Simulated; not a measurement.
Series TiCl2X2: r2SCAN-D4/def2-TZVP single points on relaxed structures, gas phase. Names give formal oxidation states. A dash marks a value that wasn't run or was left out as unsound. The structures are stationary points that may keep the symmetry of their start. Remarks come from the PBE and PBE0 runs and from stability tests at other levels; not every state was tested. HOMO above LUMO (over both spins in singlets and doublets, within one spin in higher multiplets; at PBE or PBE0), or a gap under 0.15 eV within one spin, warns that the state may not be the lowest or that an electron is smeared out.

```tsv
species	atoms	state	geometry	HOMO (eV)	LUMO (eV)	gap (eV)	vertical IE (eV)	vertical triplet (eV)	point group (within 0.1 Å)	remarks
TiBr2Cl2	5	singlet	PBE-D4/def2-SVP	-8.04	-4.62	3.42	–	3.36	C2v	gap within one spin near zero at PBE or PBE0 (+1 doublet), gap within one spin near zero at PBE or PBE0 (triplet)
TiF2Cl2 (TiCl2F2)	5	singlet	B3LYP-D4/def2-SVP	-8.84	-4.46	4.38	11.83	4.50	C2v	–
TiH2Cl2	5	singlet	r2SCAN-D4/def2-TZVP	-8.17	-4.47	3.70	11.20	2.87	C2v	gap within one spin near zero at PBE or PBE0 (+1 doublet)
Ti(OiPr)2Cl2 (C6H14Cl2O2Ti)	25	singlet	PBE-D4/def2-SVP	-7.24	-2.97	4.27	–	4.24	C2	gap within one spin near zero at PBE or PBE0 (+1 doublet), gap within one spin near zero at PBE or PBE0 (triplet)
```

Q: Estimate the rows for Ti(OH)2Cl2 (TiCl2O2H2) (singlet, r2SCAN-D4/def2-SVP geometry).

A: 
```json
{"species": "Ti(OH)2Cl2 (TiCl2O2H2)", "atoms": "7", "state": "singlet", "geometry": "r2SCAN-D4/def2-SVP", "HOMO (eV)": "-7.92", "LUMO (eV)": "-3.61", "gap (eV)": "4.31", "vertical IE (eV)": "10.76", "vertical triplet (eV)": "4.41", "point group (within 0.1 Å)": "Cs", "remarks": "gap within one spin near zero at PBE or PBE0 (+1 doublet), gap within one spin near zero at PBE or PBE0 (triplet)"}
```

The gap (eV) runs from 3.42 (TiBr2Cl2) to 4.38 (TiF2Cl2). The vertical IE (eV) runs from 10.76 (Ti(OH)2Cl2) to 11.83 (TiF2Cl2). The vertical triplet (eV) runs from 2.87 (TiH2Cl2) to 4.50 (TiF2Cl2).

Time and hardware: 23 of the runs behind this (inputs of 5 to 25 atoms) took 1.1 s to 1.8 min of wall time each (median 6 s), on 2 to 4 threads of AMD EPYC 7R13 or Arm Neoverse V2, plus one NVIDIA H100 GPU for 4 of the runs. For example: r2SCAN-D4/def2-TZVP relaxation (5 atoms), 5.5 s on 4 threads; r2SCAN-D4/def2-SVP relaxation (7 atoms), 50 s on 4 threads. Launch command of the longest: `dft run in.yaml --threads 2 --pin off --events-out ev --progress --plain --max-ram 32768MiB --backend cpu`. The times give a sense of scale, and aren't a controlled comparison. The hosts and some GPUs were shared, and the program was a development build.
